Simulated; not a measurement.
Dy4+, configuration [Xe] 4f8.

All-electron calculation, scalar-relativistic Kohn-Sham, r2SCAN, spin-unpolarised, spherical densities, finite nucleus; meta-GGA in the generalised Kohn-Sham scheme; Fermi nuclear charge, rms radius 5.2218 fm. Program: a radial shooting solver on a logarithmic mesh with Libxc functionals.

Energy parts (eV):
part                      energy
total                 -330732.62
kinetic                356790.73
electron-nucleus      -806033.37
Hartree                125627.68
exchange-correlation    -7117.65

Orbitals (lengths in bohr, moments of r in powers of bohr; <r^-3> diverges for s and p1/2):
orbital  occ.  eigenvalue (eV)      <r^4>      <r>  <r^-3>   <1/r>
1s          2        -53783.26  9.930e-07  0.02112       -   74.55
2s          2        -9024.463  0.0001560  0.08975       -   17.34
2p          6        -8010.145  0.0001177  0.07947   12810   16.09
3s          2        -2061.162   0.005934   0.2342       -   6.392
3p          6        -1748.197   0.006255   0.2332    2734   5.984
3d         10        -1345.520   0.004967   0.2122   364.3   5.666
4s          2        -456.0349     0.1443   0.5288       -   2.690
4p          6        -352.1504     0.1888   0.5594   612.5   2.472
4d         10        -210.0046     0.2914   0.6049   69.16   2.187
5s          2         -96.6613      4.440    1.250       -   1.060
5p          6         -70.2413      7.622    1.422   92.33  0.9173
4f          8         -54.8398      1.255   0.7608   10.28   1.678

The highest occupied level is 4f at -54.840 eV. The electron density at the nucleus is 7.773e+05 e/bohr^3 (large components only).

The run behind this needed 0.08 s of wall time on one thread (processor not recorded).
